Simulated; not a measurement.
Reactions of CH5NOZn, SMILES `C[O][Zn][NH2]`.

Isolated molecules relaxed with PBE0-D4/def2-TZVP; ΔE leaves out vibrations. CCSD(T)/CBS is the MP2 limit (def2-TZVPP, def2-QZVPP) plus CCSD(T) − MP2 in def2-TZVPP, frozen cores. This one scheme is used for every species. DFT in def2-TZVPP. def2 core potentials past Kr. For Sn outer-core shells are correlated without core-valence functions, which leaves a few kJ/mol of doubt a bond. Scalar relativity is left out up to krypton. Each species was taken in one conformer, which may not be the lowest.

```csv
reaction,CCSD(T)/CBS(def2) (kJ/mol)
`C[O][Zn][NH2]` + `C[Si](N)(O)Cl` → `CO[Si](C)(N)Cl` + `[NH2][Zn][OH]`,-13
`C[O][Zn][NH2]` + `OCF` → `[NH2][Zn][O]CF` + CH₃OH,-25
`C[O][Zn][NH2]` + H₂S → `[NH2][Zn][SH]` + CH₃OH,?
`C[O][Zn][NH2]` + `[CH3][SnH]([OH])[OH]` → `C[O][SnH]([CH3])[OH]` + `[NH2][Zn][OH]`,-5
```

(1) Fill in the missing values. (Best estimate.)

Largest T1 diagnostic: 0.017, for `[NH2][Zn][OH]`.

Answers

(1) The calculation gave: `C[O][Zn][NH2]` + H₂S → `[NH2][Zn][SH]` + CH₃OH: -68.4 kJ/mol.

Wall-clock times of runs on species here: CCSD(T)/def2-QZVPP single point (2 runs), 8 to 87 s each. They ran on 2 threads (processor not recorded). Development build of the program.
